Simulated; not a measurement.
Consider the cleavage of the B–Si bond: `B[SiH2]B[SiH2]C` + `C=C(O)[SiH3]` → `BOC(=C)[SiH3]` + `C[SiH2]B[SiH3]`.

Computed with an electronic-structure code on PBE0-D4/def2-TZVP structures; ΔE is electronic, products minus reactants. CCSD(T)/CBS is the MP2 limit (def2-TZVPP, def2-QZVPP) plus CCSD(T) − MP2 in def2-TZVPP, frozen cores. DFT in def2-TZVPP. B3LYP here is the variant with VWN-RPA as its local correlation; programs differ in this. Each species was taken in one conformer, which may not be the lowest.

`B[SiH2]B[SiH2]C`:

```xyz
15

B    -1.138   -0.543   -2.220
Si   -0.576   -1.708   -0.685
B    -1.059   -0.500    0.840
Si    0.190    0.899    1.550
C     1.686    1.248    0.476
H    -2.214   -0.655   -2.727
H    -0.420    0.332   -2.608
H    -1.287   -3.018   -0.666
H     0.896   -1.950   -0.733
H    -2.150   -0.600    1.324
H    -0.545    2.171    1.820
H     0.631    0.366    2.879
H     1.381    1.638   -0.498
H     2.343    1.984    0.943
H     2.262    0.336    0.305
```

`C=C(O)[SiH3]`:

Z-matrix (Å, degrees):
```
Si
C 1 1.875
H 1 1.489 2 109.7
H 1 1.489 2 109.7 3 -117.4
H 1 1.482 2 109.4 3 121.3
O 2 1.368 1 119.8 3 58.7
C 2 1.332 1 121.2 3 -121.3
H 6 0.960 2 110.6 1 -0.0
H 7 1.085 2 121.4 1 180.0
H 7 1.081 2 120.3 1 -0.0
```

`BOC(=C)[SiH3]`:

```xyz
12

B     1.189    1.014    1.375
O    -0.124    0.804    1.160
C    -0.615    0.050    0.114
C    -1.934   -0.079    0.023
Si    0.534   -0.766   -1.139
H     1.480    1.686    2.317
H     2.008    0.537    0.638
H    -2.593    0.392    0.745
H    -2.375   -0.658   -0.777
H     1.442   -1.748   -0.494
H     1.349    0.237   -1.871
H    -0.362   -1.469   -2.091
```

`C[SiH2]B[SiH3]`:

Cartesian coordinates in Å:
```
C 1.522 -1.219 -0.056
Si -0.202 -1.182 -0.795
B -1.375 0.315 -0.161
Si -0.663 1.949 0.757
H 2.032 -0.266 -0.214
H 1.479 -1.403 1.020
H 2.126 -2.008 -0.508
H -0.856 -2.512 -0.625
H -0.111 -0.930 -2.271
H -2.556 0.223 -0.337
H -0.632 1.572 2.205
H -1.498 3.174 0.621
H 0.733 2.288 0.363
```

```
         level  ΔE (kJ/mol)
       PBE0-D4       -146.8
       ωB97X-V       -155.8
        B2PLYP       -161.1
        r2SCAN       -149.2
         B3LYP       -158.1
MP2/def2-TZVPP       -163.1
MP2/def2-QZVPP       -161.8
  HF/CBS(def2)       -169.1
```

Problem. What does CCSD(T)/CBS give? (An estimate is asked.)

Solution. The program gave: -155.3 kJ/mol. The listed levels differ from it by 8.5, -0.5, -5.8, 6.1, -2.8, -7.8, -6.5, -13.8 kJ/mol.

Largest T1 diagnostic among the species: 0.015.

From PBE to PBE0 (25 % exact exchange), in def2-TZVPP and without D4, ΔE moves by −5.4 kJ/mol. In def2-TZVPP, CCSD(T) changes the Hartree–Fock value by +10.7 kJ/mol (the triples alone add +0.9 kJ/mol) and MP2 changes it by +5.4 kJ/mol.

CCSD(T)/CBS has its own doubt, a few kJ/mol and more with outer-core shells, so smaller differences from it don't rank the levels.

Wall times of runs on species here (10 to 15 atoms): PBE0-D4/def2-TZVPP single point (4 runs), 2.8 to 4.9 s each on 2 to 4 threads; wB97X-V/def2-TZVPP single point (4 runs), 6.5 to 14 s each on 2 to 4 threads; MP2/def2-QZVPP single point (4 runs), 20 to 40 s each on 2 to 4 threads; PBE0-D4/def2-TZVP relaxation (4 runs), 23 s to 2.1 min each on 2 to 4 threads; PBE0-D4/def2-TZVP vibrational analysis, 2.1 min on 2 threads; CCSD(T)/def2-TZVPP single point (4 runs), 84 s to 9.3 min each on 2 to 4 threads. They ran on various AMD EPYC and Arm Neoverse processors. The hosts were shared, and the program was a development build.
